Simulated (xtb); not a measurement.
Here is a job for xtb.
```
$ xtb mol.xyz --gfn 2 --opt vtight --json

# file mol.xyz
8

C     -0.08741398    -0.19532684     0.72815378
N     -0.09502985     1.02869867     0.02116358
C     -0.09683312    -0.19261615    -0.76282342
H      0.84662328     1.48006514     0.00783468
H     -0.99545101    -0.37902278     1.27235466
H     -1.02717939    -0.39624423    -1.29078607
H      0.80596753    -0.54440093     1.26193362
H      0.76796921    -0.58381716    -1.25663190
```

Question: What does this run give for the total energy at the end of the optimisation, dipole moment, HOMO-LUMO gap?

Answer: 
The total energy at the end of the optimisation is -9.7073 Eh and the dipole moment is 1.64 D. The HOMO-LUMO gap is 8.42 eV.
